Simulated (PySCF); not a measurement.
BaF, charge +1, singlet, geometry from GFN2-xTB (such geometries of metal compounds can be far from the true shape) (core potentials on Ba); CAMB3LYP/def2-SVPD, TDA in PySCF.

Starting point, a job that works:

PySCF was given this input:
```python
from pyscf import gto, scf, dft, tdscf

mol = gto.M(
    atom='''
Ba   -0.000000   -0.000000   -0.325436
F     0.000000    0.000000    2.024934
''',
    basis='def2-svpd',
    ecp={'Ba': 'def2-svpd'},
    charge=1,
    spin=0,
    verbose=4,
)

mf = dft.RKS(mol)
mf.xc = 'camb3lyp'
mf.kernel()
td = mf.TDA()
td.nstates = 5
td.kernel()
td.analyze(verbose=3)
```

It converges to -125.04632 Eh.

Edit:
```diff
 td.nstates = 5
+td.max_cycle = 1
 td.kernel()
```

### Question
What happens when this is run?

### Answer
td.max_cycle is too small. The run doesn't converge: `TD-SCF states [0, 1, 2, 3, 4] not converged.`.

Edit:
```diff
 td = mf.TDA()
-td.nstates = 5
+td.nstate = 5
 td.kernel()
```

### Question
What does the program do after this edit?

### Answer
td.nstate is no attribute, so the default of three states ran. The run ends without an error and gives excitation energies of 5.85, 5.85, 5.93 eV, where the correct input gives 5.85, 5.85, 5.93, 6.35, 6.35 eV.

Edit:
```diff
 td.nstates = 5
+td.analyze()
 td.kernel()
```

### Question
What happens when this is run?

### Answer
td.analyze() was called ahead of td.kernel(). The run stops with an error: `TypeError: unsupported operand type(s) for *: 'NoneType' and 'float'`.
